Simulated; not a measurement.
Values are calculated unless marked as measured or tabulated.
The astatine ion At3+, configuration [Hg] 6p2. Code: a radial shooting solver on a logarithmic mesh with Libxc functionals. Model: scalar-relativistic Kohn-Sham, r2SCAN, spin-polarised, spherical densities, finite nucleus; open shells are filled with parallel spins first (spin-orbit coupling, left out, can overturn this in heavy ions); meta-GGA in the generalised Kohn-Sham scheme; Fermi nuclear charge, rms radius 5.5391 fm.

Unscreened Slater integrals over Kohn-Sham orbitals (cm^-1). They are taken over the spin-up orbitals.

F0(6p,6p): 88002
F2(6p,6p): 48651
F0(6p,6s): 95201
G1(6p,6s): 60770
F0(6p,5d): 106730
F2(6p,5d): 35805
G1(6p,5d): 12760
G3(6p,5d): 11436
F0(6p,5p): 109690
F2(6p,5p): 28921
G0(6p,5p): 5105.5
G2(6p,5p): 6979.0
F0(6s,6s): 105660
F0(6s,5d): 124400
G2(6s,5d): 24216
F0(6s,5p): 129000
G1(6s,5p): 10566
F0(5d,5d): 177120
F2(5d,5d): 93326
F4(5d,5d): 62825
F0(5d,5p): 194770
F2(5d,5p): 100110
G1(5d,5p): 123310
G3(5d,5p): 77183
F0(5p,5p): 220190
F2(5p,5p): 119020

Derived for the open shells (J is the average intra-shell exchange parameter used in DFT+U). 6p: J = F2/5 = 9730 cm^-1.

Time and hardware: the calculation behind this needed 0.29 s of wall time on one thread (processor not recorded).
